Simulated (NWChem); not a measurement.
System: C$_{2}$H$_{5}$NOSi; SMILES CC1=N[SiH2]O1

Input file for NWChem:

```
start job
memory heap 200 mb stack 900 mb global 1100 mb
geometry units angstroms noautosym nocenter noautoz
  C      0.006008     2.191503    -0.000112
  C      0.097640     0.703033     0.001387
  N      1.166701    -0.046205     0.008330
  Si    -0.010590    -1.386524    -0.000490
  O     -1.108276    -0.001410    -0.006759
  H     -0.575153     2.532150     0.880425
  H      1.017309     2.632958     0.016611
  H     -0.544191     2.531689    -0.900617
  H     -0.125763    -2.223435    -1.237870
  H     -0.144690    -2.225870     1.233335
end
basis spherical
  C library def2-svp
  N library def2-svp
  Si library def2-svp
  O library def2-svp
  H library def2-svp
end
dft
  xc m05-2x
  iterations 150
end
cosmo
  do_cosmo_smd true
  solvent ethanol
end
task dft energy
```

All runs use the structure optimised with PBE-D3(BJ)/def2-SVP. Solvent: ethanol.

Level: M05-2X/def2-SVP with SMD (1 M gas to 1 M solution), gas-phase geometry. Reactions with the solvent are ignored.

Q: Give the results of this calculation. (M05-2X/def2-SVP, SMD on the gas-phase geometry.) Quantities: solvation free energy (kcal/mol); cavity-dispersion-structure term (kcal/mol); dipole in solution (D).

A: The solvation free energy (kcal/mol) is -5.9 and the cavity-dispersion-structure term (kcal/mol) is 1.0. The dipole in solution (D) comes out as 1.11.
